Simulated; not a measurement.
Species: neutral rubidium. Configuration: [Ar] 3d10 4s2 4p4 5s1 4d2 (not the ground configuration).

All-electron calculation, scalar-relativistic Kohn-Sham, MS2 meta-GGA, spin-polarised, spherical densities, finite nucleus; open shells are filled with parallel spins first (spin-orbit coupling, left out, can overturn this in heavy ions); meta-GGA in the generalised Kohn-Sham scheme; Fermi nuclear charge, rms radius 4.2036 fm. Program: a radial shooting solver on a logarithmic mesh with Libxc functionals.

Energy parts (Ry):
part                        energy
total                  -5959.84560
kinetic                 6104.03424
electron-nucleus      -14343.03851
Hartree                 2479.90203
exchange-correlation    -200.74336

Orbitals (lengths in bohr, moments of r in powers of bohr; <r^-3> diverges for s and p1/2; r(max) is where P^2 peaks; r(90%) holds 90 % of the orbital's charge):
orbital,occ.,eigenvalue (Ry),r(90%),r(max),<r^-3>,<r>
1s up,1,-1107.317,0.0720,0.02628,-,0.04027
1s down,1,-1107.302,0.0720,0.02628,-,0.04027
2s up,1,-148.9455,0.274,0.1492,-,0.1775
2s down,1,-148.9375,0.274,0.1492,-,0.1775
2p up,3,-131.8143,0.253,0.1198,1642,0.1551
2p down,3,-131.7971,0.253,0.1198,1642,0.1551
3s up,1,-22.92375,0.754,0.4501,-,0.5085
3s down,1,-22.90735,0.754,0.4504,-,0.5086
3p up,3,-17.37328,0.786,0.4464,248.2,0.5176
3p down,3,-17.35123,0.786,0.4468,247.8,0.5176
3d up,5,-8.31252,0.854,0.3943,30.81,0.5250
3d down,5,-8.28002,0.851,0.3945,30.86,0.5238
4s up,1,-2.95081,2.08,1.252,-,1.423
4s down,1,-2.70193,2.08,1.240,-,1.418
4p up,3,-1.69448,2.44,1.394,26.15,1.635
4p down,1,-1.44358,2.46,1.389,26.48,1.639
4d up,2,-0.15621,5.25,2.165,1.058,3.151
5s up,1,-0.27938,6.28,3.672,-,4.272
5p up,0,-0.10407,8.63,4.717,1.780,5.717

The highest occupied level is 4d up at -2.125 eV. The spin density at the nucleus is 4.706 e/bohr^3 (1s -0.291, 2s 0.073, 3s 0.980, 4s -1.393, 5s 5.337). The electron density at the nucleus is 5.581e+04 e/bohr^3 (large components only).

Cost: the run behind this took 0.19 s on one thread (processor not recorded).
